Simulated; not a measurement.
Reactions of CH8BClSi2 (`B[SiH2][SiH](C)Cl`).

Calculated with an electronic-structure code (gas phase, PBE0-D4/def2-TZVP geometries, no zero-point term in ΔE). CCSD(T)/CBS is the MP2 limit (def2-TZVPP, def2-QZVPP) plus CCSD(T) − MP2 in def2-TZVPP, frozen cores. This one scheme is used for every species, atoms too. Functionals use def2-TZVPP. Open shells (•) are unrestricted, without spin–orbit coupling. Spin–orbit coupling would lower the free atoms: a little for B, C, Cl, Si. For Br, Mg outer-core shells are correlated without core-valence functions, so the limit isn't a true one: a few kJ/mol of doubt a bond, and 10 to 20 or more in all where bonds break to atoms. Scalar relativity is left out up to krypton. One conformer a species, not always the lowest. Close contacts that the SMILES don't draw, and that count in the energies: Cl···B 2.25 Å in `B[SiH2][SiH](C)Cl`; Al···Cl 2.52 Å in `C[SiH](Cl)[SiH2][AlH2]`; Cl···B 2.28 Å in `B[SiH2][SiH2]Cl`.

| reaction | ωB97X-V (eV) | HF/CBS(def2) (eV) | CCSD(T)/CBS(def2) (eV) |
| --- | --- | --- | --- |
| `B[SiH2][SiH](C)Cl` → `B[SiH2]Cl` + `C[SiH]` | 2.61 | 1.76 | 2.52 |
| `B[SiH2][SiH](C)Cl` + HBr → `B[SiH2]Br` + `C[SiH2]Cl` | -0.97 | -1.66 | -0.97 |
| `B[SiH2][SiH](C)Cl` + `O[SiH2]F` → `B[SiH2]O[SiH2]F` + `C[SiH2]Cl` | -1.04 | -1.85 | -1.04 |
| `B[SiH2][SiH](C)Cl` + `[AlH3]` → `C[SiH](Cl)[SiH2][AlH2]` + BH₃ | -0.57 | -0.76 | -0.60 |
| `B[SiH2][SiH](C)Cl` + `[OH][Mg][Cl]` → `C[O][Mg][Cl]` + `B[SiH2][SiH2]Cl` | 1.07 | 0.88 | 1.14 |
| `B[SiH2][SiH](C)Cl` → B• + C• + Cl• + 8 H• + 2 Si• | 44.58 | 33.91 | 44.23 |
| `B[SiH2][SiH](C)Cl` → `CB[SiH2][SiH2]Cl` | -0.15 | -0.51 | -0.13 |
| `B[SiH2][SiH](C)Cl` + H₂O → `C[SiH](Cl)[SiH2]O` + BH₃ | -1.00 | -1.66 | -0.95 |
| `B[SiH2][SiH](C)Cl` + ethanol → `B[SiH2]OCC` + `C[SiH2]Cl` | -0.89 | -1.60 | -0.87 |
| `B[SiH2][SiH](C)Cl` → `B[SiH2]C` + `[SiH]Cl` | 2.25 | 1.45 | 2.15 |

Largest T1 diagnostic: 0.014, for B•.

Wall times of runs on species here (2 to 14 atoms): PBE0-D4/def2-TZVPP single point (21 runs), 0.2 to 5.5 s each; wB97X-V/def2-TZVPP single point (21 runs), 0.5 to 14 s each; CCSD(T)/def2-QZVPP single point (7 runs), 1.4 s to 3.9 min each; MP2/def2-QZVPP single point (14 runs), 4.8 to 37 s each; CCSD(T)/def2-TZVPP single point (21 runs), 0.3 s to 6.9 min each; PBE0-D4/def2-TZVP vibrational analysis (16 runs), 0.8 s to 3.8 min each. They ran on 2 to 4 threads of various AMD EPYC, Arm Neoverse and Intel Xeon processors (where recorded). Some hosts were shared, and the program was a development build.
